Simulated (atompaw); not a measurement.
# PBEsol PAW (atompaw) dataset for Ga, scalar-relativistic all-electron reference.

The input file (atompaw 4.2.0.5):

```
Ga 31
GGA-PBESOL scalarrelativistic loggrid 1500 logderivrange -3 5 201
4 4 3 0 0 0
4 1 0
0 0 0
c
c
c
v
c
c
v
c
2
1.90 1.85 1.65 1.20
y
-0.7
n
y
-0.1
n
y
0.15
n
custom rrkj gramschmidtortho sinc
3 0 troulliermartins
1.90
1.90
1.90
1.90
1.90
PWSCFOUT
UPFDX 0.0125d0 UPFXMIN -7.d0 UPFZMESH 31.d0
END
```

Command:

```bash
atompaw < Ga.input > Ga.log
```

Resulting log (summary file):

```
Completed calculations for Ga (AE)

 Exchange-correlation type: GGA, Perdew-Burke-Ernzerhof modified (PBEsol)

 Radial integration grid is logarithmic
 r0 =   2.7104631E-04 h =   8.4024356E-03   n =      1500 rmax =   8.0000000E+01

 Scalar relativistic calculation

 AEatom converged in  33 iterations
   nz     =  31.00
   delta  =       7.129099479113E-17

 All Electron Orbital energies:
  n  l      occupancy      energy
  1  0      2.0000000E+00 -7.5185470E+02
  2  0      2.0000000E+00 -9.3307120E+01
  3  0      2.0000000E+00 -1.1472164E+01
  4  0      2.0000000E+00 -1.2026336E+00
  2  1      6.0000000E+00 -8.1328948E+01
  3  1      6.0000000E+00 -7.8639905E+00
  4  1      0.0000000E+00 -6.6529453E-01
  3  2      1.0000000E+01 -2.0181415E+00

 Total energy
   Total                    :    -3884.50069327663641

 ---
 Completed calculations for Ga (SC)

 Exchange-correlation type: GGA, Perdew-Burke-Ernzerhof modified (PBEsol)

 Radial integration grid is logarithmic
 r0 =   2.7104631E-04 h =   8.4024356E-03   n =      1500 rmax =   8.0000000E+01

 Scalar relativistic calculation

 SCatom converged in   3 iterations
   nz     =  31.00
   delta  =       9.201021821178E-17

 Valence Electron Orbital energies:
  n  l      occupancy      energy
   4  0      2.0000000E+00 -1.2026336E+00
   4  1      0.0000000E+00 -6.6529452E-01

 Total energy
   Total                    :    -3884.50069327606161
   Valence                  :     -149.86285060452263

 PAW parameters:
       lmax =            2
         rc =    1.9018054861626086
        irc =         1055
   rc_shape =    1.8544585115961281
    rc_vloc =    1.6625361103070269
    rc_core =    1.2080292778029880
   Vloc: Norm-conserving Troullier-Martins with l= 3;e=   0.0000E+00
   Projector type: RRKJ pseudization + Gram-Schmidt ortho.
   Sinc^2 compensation charge shape zeroed at   1.8545E+00

 Number of basis functions     5
 No.   n  nodes  l      Energy         Cp coeff         Occ
  1    4    3    0   -0.1202634E+01  0.1000000E+01  0.2000000E+01
  2  999    4    0   -0.7000000E+00  0.7285252E-03  0.0000000E+00
  3    4    2    1   -0.6652945E+00  0.1000000E+01  0.0000000E+00
  4  999    3    1   -0.1000000E+00  0.1538946E-02  0.0000000E+00
  5  999    1    2    0.1500000E+00  0.1000000E+01  0.0000000E+00

 Eigenvalues of overlap operator (in the basis of projectors):
    1        2.80194220E-01
    2        1.08070644E+00
    3        1.87424561E+00
    4        9.28511854E+00
    5        5.63640334E+01

 Orbital leakage outside PAW augmentation regions
   orb  is_core?  %out_of_sphere
   1 0    T           0.00
   2 0    T           0.00
   3 0    T           0.04
   4 0    F          60.68
   2 1    T           0.00
   3 1    T           0.15
   4 1    F          80.23
   3 2    T           2.83

 Summary of PAW energies
   Total valence energy     :   -149.86285790085100
   Smooth energy            :    -12.10034013065370
   One center               :   -137.76251777019729
   Smooth kinetic           :      0.99392997870583
   Vloc energy              :     -1.28400743475300
   Smooth exch-corr         :    -15.91186852367459
   One-center xc            :   -131.65325253524702
```

The run took about 3 s on one core of a shared server CPU.
